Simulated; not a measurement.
Compare A (`C/C=N/C[SiH3]`) with its isomer B (`C/C=N\[SiH2]C`).

Gas-phase electronic energies from the program, PBE0-D4/def2-TZVP geometries. CBS: MP2 limit from def2 TZ/QZ plus the TZ coupled-cluster correction, frozen cores. Double bonds are as drawn, so ΔE can hold a change between cis and trans. Functionals use def2-TZVPP. One conformer a species, not always the lowest.

Problem. Which isomer does CCSD(T)/CBS put lower? Give the gap. (Best estimate.)

Solution. The calculation gave: B, by 99.8 kJ/mol.

Problem. Give E(B) − E(A) in kJ/mol with ωB97M-V, PBE-D4, CCSD/def2-TZVPP, CCSD(T)/def2-TZVPP, BLYP-D4, r2SCAN-D4, MP2/def2-TZVPP. (Best estimate.)

Solution. The program gave: ωB97M-V -100.7, PBE-D4 -92.3, CCSD/def2-TZVPP -97.6, CCSD(T)/def2-TZVPP -96.4, BLYP-D4 -96.2, r2SCAN-D4 -101.5, MP2/def2-TZVPP -100.6. None reverses the order clearly.

Problem. Does the order hold for the free energy at 298.15 K (harmonic terms from PBE0-D4)? (Estimate.)

Solution. The program gave: Yes: G(B) − G(A) = -98.0 kJ/mol, for one conformer each. Modes under 60 cm⁻¹, often nearly free rotors, make the harmonic entropy too high.

Largest T1 diagnostic: 0.012.

At CCSD(T), def2-SVP lies +25.8 kJ/mol from the extrapolated value and def2-TZVPP +3.4 kJ/mol. From BLYP to BHLYP (50 % exact exchange), in def2-TZVPP and without D4, E(B) − E(A) moves by −7.4 kJ/mol.

Wall-clock times of runs on species here (14 atoms): BLYP-D4/def2-TZVPP single point (2 runs), 2.2 to 2.6 s each; r2SCAN-D4/def2-TZVPP single point (2 runs), 4.6 to 6 s each; wB97M-V/def2-TZVPP single point (2 runs), 12 to 15 s each; CCSD(T)/def2-TZVPP single point (2 runs), 3.9 to 5.1 min each. They ran on 4 threads of Arm Neoverse V1 or Arm Neoverse V2. The hosts were shared, and the program was a development build.
